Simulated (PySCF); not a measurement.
Species: C₅H₆F₂O.
SMILES: `FC(F)/C=C\[C@@H]1CO1`

Computed with PySCF at wB97X-D/def2-SVPD, non-relativistic, on one gas-phase PBE0-D3(BJ)/def2-SVP geometry that isn't relaxed in the solvent. The solvent is an IEF-PCM continuum (cavity from Bondi-type radii × 1.2), and excitations are vertical TDDFT with non-equilibrium linear response and a frozen core. Only the electrostatic response of the medium enters.

Gas-phase singlets (H = HOMO, L = LUMO):

| state | E (eV) | λ (nm) | f | leading configuration |
| --- | --- | --- | --- | --- |
| S1 | 6.556 | 189 | 0.023 | H-1→L 88% |
| S2 | 6.653 | 186 | 0.312 | H→L 89% |
| S3 | 7.613 | 163 | 0.008 | H-2→L 89% |
| S4 | 7.753 | 160 | 0.026 | H→L+1 79% |
| S5 | 8.415 | 147 | 0.014 | H-1→L+1 50% |

**Question.** Give the list for benzene (ε = 2.271), n² = 2.25.

**Answer.** 
```json
{"state": "S1", "E (eV)": "6.502", "λ (nm)": "191", "f": "0.399", "leading configuration": "H→L 93%", "change by rank (eV)": "-0.054"}
{"state": "S2", "E (eV)": "6.577", "λ (nm)": "189", "f": "0.019", "leading configuration": "H-1→L 90%", "change by rank (eV)": "-0.076"}
{"state": "S3", "E (eV)": "7.657", "λ (nm)": "162", "f": "0.009", "leading configuration": "H-2→L 87%", "change by rank (eV)": "+0.044"}
{"state": "S4", "E (eV)": "7.809", "λ (nm)": "159", "f": "0.041", "leading configuration": "H→L+1 74%", "change by rank (eV)": "+0.056"}
{"state": "S5", "E (eV)": "8.388", "λ (nm)": "148", "f": "0.013", "leading configuration": "H-1→L+1 40%", "change by rank (eV)": "-0.027"}
```

**Question.** Give the list for acetone (ε = 20.49), n² = 1.85.

**Answer.** 
```tsv
state	E (eV)	λ (nm)	f	leading configuration	change by rank (eV)
S1	6.530	190	0.378	H→L 92%	-0.026
S2	6.601	188	0.019	H-1→L 90%	-0.052
S3	7.711	161	0.007	H-2→L 87%	+0.098
S4	7.896	157	0.052	H→L+1 60%	+0.143
S5	8.347	149	0.008	H-1→L+1 38%	-0.068
```

**Question.** The ground-state energy changes by -0.224 eV from gas to acetone. By how much does the total energy of gas-phase S1 change?

**Answer.** E(S1) = E(S0) + excitation energy, so it changes by -0.224 + 0.045 = -0.179 eV: it is lowered less than the ground state, which is what a blue shift means. This is the vertical state, with the slow part of the continuum still set for S0.

**Question.** How do the frontier levels move from gas to acetone?

**Answer.** 
| orbital | gas (eV) | solvent (eV) | change (eV) |
| --- | --- | --- | --- |
| LUMO+2 | 2.83 | 2.94 | +0.11 |
| LUMO+1 | 2.32 | 2.58 | +0.26 |
| LUMO | 0.92 | 1.12 | +0.20 |
| HOMO | -9.75 | -9.57 | +0.18 |
| HOMO-1 | -10.40 | -10.25 | +0.15 |
| HOMO-2 | -11.66 | -11.63 | +0.03 |
| HOMO-3 | -12.09 | -11.89 | +0.20 |

The HOMO–LUMO gap goes from 10.68 to 10.68 eV. Rows go by rank; for LUMO+1 and LUMO+2 the atom shares or the degeneracy differ between the runs, so the row needn't follow one orbital.

Time: 36 s; peak memory 0.97 GiB. Hardware: one thread, Intel Xeon Platinum 8488C (x86_64), shared host with 192 logical CPUs at a one-minute load of 27. This is the whole response run at wB97X-D/def2-SVPD in acetone, SCF included.

The values belong to the conformer `[F:1][CH:2]([F:3])/[CH:4]=[CH:5]\[C@@H:6]1[CH2:7][O:8]1`: F1–C2–C4–C5 -84°, C4–C5–C6–C7 61°.

The pairwise dispersion term of wB97X-D wasn't added to the energies; at a given geometry it leaves orbitals and properties as they are.
